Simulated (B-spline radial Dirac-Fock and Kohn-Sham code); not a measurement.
# Magnetic form factor of the 4f shell of Pa³⁴⁺

System: the Pa³⁴⁺ ion, configuration 1s2 2s2 2p6 3s2 3p6 3d10 4s2 4p6 4d10 4f11.

Level of theory: Dirac-Fock orbitals of the configuration average with a finite nucleus; a B-spline atomic structure program. ⟨j_K⟩ is the integral of the 4f radial density with the spherical Bessel function j_K(4πsr), s = sin θ/λ.

Hund's rules give S = 3/2, L = 6, J = 15/2 for 4f11, so g = 1.200, and the dipole approximation is F = ⟨j0⟩ + C₂⟨j2⟩ with C₂ = (2 − g)/g = 0.667.

```
s (Å⁻¹)    ⟨j0⟩    ⟨j2⟩    ⟨j4⟩    ⟨j6⟩  F (dipole)
      0  1.0000  0.0000  0.0000  0.0000      1.0000
   0.05  0.9976  0.0009  0.0000  0.0000      0.9983
    0.1  0.9906  0.0038  0.0000  0.0000      0.9931
   0.15  0.9789  0.0084  0.0000  0.0000      0.9845
    0.2  0.9628  0.0147  0.0001  0.0000      0.9727
   0.25  0.9425  0.0227  0.0002  0.0000      0.9577
    0.3  0.9183  0.0321  0.0004  0.0000      0.9397
   0.35  0.8904  0.0428  0.0008  0.0000      0.9189
    0.4  0.8593  0.0545  0.0013  0.0000      0.8956
   0.45  0.8253  0.0671  0.0020  0.0000      0.8700
    0.5  0.7889  0.0803  0.0030  0.0001      0.8424
    0.6  0.7103  0.1077  0.0058  0.0002      0.7821
    0.7  0.6272  0.1349  0.0100  0.0005      0.7171
    0.8  0.5427  0.1603  0.0155  0.0010      0.6495
    0.9  0.4598  0.1826  0.0225  0.0018      0.5815
      1  0.3808  0.2008  0.0308  0.0030      0.5147
    1.1  0.3078  0.2144  0.0400  0.0047      0.4508
    1.2  0.2419  0.2232  0.0499  0.0069      0.3906
    1.4  0.1338  0.2266  0.0702  0.0131      0.2849
    1.6  0.0571  0.2144  0.0885  0.0213      0.2001
```

Radial moments of the shell: ⟨r²⟩ = 0.1284, ⟨r⁴⟩ = 0.02720, ⟨r⁶⟩ = 0.008645 in powers of bohr.

Values without a named source are computed, but for edge energies of neutral atoms, which are taken from tables.
